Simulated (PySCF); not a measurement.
Members of one family of related compounds. The calculation used TDDFT CAM-B3LYP/def2-SVPD, vertical, gas phase, core orbitals frozen in the response in PySCF 2.14.0, density-fitted response routines. Geometries: GFN2-xTB; one conformer of each isolated species. Triplets are in the Tamm–Dancoff approximation. Ions are computed without counter-ions or solvent.

Task: Rank by computed S1–T1 gap, lowest first.
A. `C(=C)C[P@](=N)(C)P`
B. `C=CC[P@@](C)(P)=S`
C. `C=CC[P@H+](C)P`
D. `C([P@@](P)(C)=C)C=C`

Result: B (0.78 eV), A (1.01 eV), D (1.41 eV), C (2.21 eV).

| SMILES | S1−T1 (eV) | S1 (eV) | T1 (eV) | S1 mainly | T1 mainly | f(S1) |
| --- | --- | --- | --- | --- | --- | --- |
| C=CC[P@@](C)(P)=S | 0.78 | 4.96 | 4.18 | H→L (64%) | H→L (50%) | 0.052 |
| C=CC[P@@](C)(=N)P | 1.01 | 5.24 | 4.22 | H→L (58%) | H-2→L (40%) | 0.054 |
| C=CC[P@](=C)(C)P | 1.41 | 4.60 | 3.19 | H→L (86%) | H→L (82%) | 0.205 |
| C=CC[P@H+](C)P | 2.21 | 6.58 | 4.37 | H→L (96%) | H→L+1 (29%) | 0.172 |

H and L stand for HOMO and LUMO. For `C=CC[P@@](C)(=N)P` and `C=CC[P@H+](C)P` the leading configurations of S1 and T1 differ. Singlets come from full response and triplets from the Tamm–Dancoff approximation.

Run times: 4 timed runs behind this (TDDFT CAM-B3LYP/def2-SVPD; inputs of 17 to 19 atoms) took 41 to 70 s of wall time each, on one thread of various Arm Neoverse and Intel Xeon processors (where recorded). Some hosts were shared, so the times are rough.
